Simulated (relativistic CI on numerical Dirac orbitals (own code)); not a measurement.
# One change at a time: Rf⁴⁺

Base calculation: Dirac-Coulomb-Breit CI, orbitals from a KLI potential per configuration, model QED, valence Slater integrals scaled by 0.85, P86 correlation energy added to each configuration.

CI space (outside the closed core [Xe] 4f14 5d10 6s2): 5f¹⁴6p⁶, 5f¹³6p⁶6d, 5f¹³6p⁶7s, 5f¹⁴6p⁵6d, 5f¹³6p⁶5g, 5f¹³6p⁶7p, 5f¹⁴6p⁵6f, 5f¹⁴6p⁵7s, 5f¹³6p⁶8s, 5f¹³6p⁶7d, 5f¹³6p⁶6f, 5f¹³6p⁶8p, 5f¹⁴6p⁵7p. Double excitations out of closed p, d and f shells are left out; levels of such configurations are missing from the list, as are those of other unlisted configurations, and high levels can miss mixing partners.

Variants: (1) self-excluded LDA correlation estimate; (2) no correlation estimate; (3) Breit term removed. Shifts of the energy above 5f¹⁴6p⁶ ¹S0, in cm⁻¹, for the lowest level and the first level of each name with at least 55 % of one term (blank where a level changes its place among those of its configuration and J or its character, or is not in the variant):

| Level | Base | Δ(1) | Δ(2) | Δ(3) |
| --- | --- | --- | --- | --- |
| 5f¹⁴6p⁶ ¹S0 | 0.0 | 0.0 | 0.0 | 0.0 |
| 5f¹³6p⁶6d ³P°2 | 141432.4 | -409.2 | -4599.9 | -1517.8 |
| 5f¹³6p⁶6d ³H°6 | 155748.6 | -409.0 | -4599.1 | -1233.1 |
| 5f¹³6p⁶6d ³P°1 | 157473.7 | -410.2 | -4591.9 | -1100.0 |
| 5f¹³6p⁶6d ³G°5 | 163130.8 | -408.6 | -4599.6 | -1230.7 |
| 5f¹³6p⁶6d ³H°4 | 169737.2 | -410.2 | -4585.1 | -806.4 |
| 5f¹³6p⁶7s ³F°4 | 170593.3 | -508.4 | -7617.7 | -1501.3 |
| 5f¹³6p⁶6d ³P°0 | 172813.6 | -410.3 | -4590.8 | -486.4 |
| 5f¹³6p⁶6d ³G°3 | 177256.7 | -409.3 | -4634.3 | -734.8 |
| 5f¹³6p⁶7s ³F°2 | 193808.8 | -513.0 | -7741.9 | -797.6 |
| 5f¹³6p⁶7p ³D3 | 228839.5 | +800.1 | -8932.6 | -1812.6 |
| 5f¹⁴6p⁵6d ³P°0 | 234290.9 | -709.5 | -3501.4 | +540.9 |
| 5f¹⁴6p⁵6d ³P°1 | 239502.1 | -710.5 | -3545.6 | +590.7 |
| 5f¹⁴6p⁵6d ³F°3 | 247278.9 | -710.0 | -3498.6 | +558.5 |
| 5f¹⁴6p⁵6d ³F°4 | 251899.3 | -707.9 | -3503.3 | +819.6 |
| 5f¹³6p⁶7p ³G3 | 252196.5 | +800.1 | -8933.0 | -1029.7 |
| 5f¹⁴6p⁵6d ¹D°2 | 254902.5 | -710.8 | -3854.0 | +722.1 |
| 5f¹³6p⁶7p ³G5 | 257385.4 | +799.2 | -8932.5 | -1454.0 |
| 5f¹³6p⁶7p ¹D2 | 257683.7 | +799.0 | -8930.9 | -1450.0 |
| 5f¹³6p⁶7p ³F4 | 259894.6 | +799.6 | -8932.7 | -1448.7 |
| 5f¹⁴6p⁵6d ³D°3 | 263468.9 | -712.6 | -3489.5 | +823.1 |
| 5f¹⁴6p⁵7s ³P°2 | 265498.8 | -704.7 | -5936.8 | +545.9 |

At this charge configurations can still be misplaced by up to about 7 % of their energy. Levels and lines within the n = 5 or 6 shells can be off by up to 10 % or somewhat more, and those that change n by about 2 %, since core polarisation is missing. Levels that differ in their count of f electrons can be misplaced by several ten thousand cm⁻¹, since the correlation energy of f electrons is missing or only estimated; rates across such gaps can be off by orders of magnitude.

Ionisation energy from the two ground configurations alone: base 62.8 eV; self-excluded LDA correlation estimate 63.09 eV; no correlation estimate 61.16 eV; Breit term removed 62.62 eV. The NIST ASD value (theoretical) is 64 eV.

LS names give the leading component of a level, which can be under half, so a name can repeat, a term be missing and a line seem to break the LS rules.

Time and hardware: 4 timed runs behind this took 1.6 to 1.8 s of wall time each, on one thread of Arm Neoverse V2. The hosts were shared with other jobs, which can slow a run.
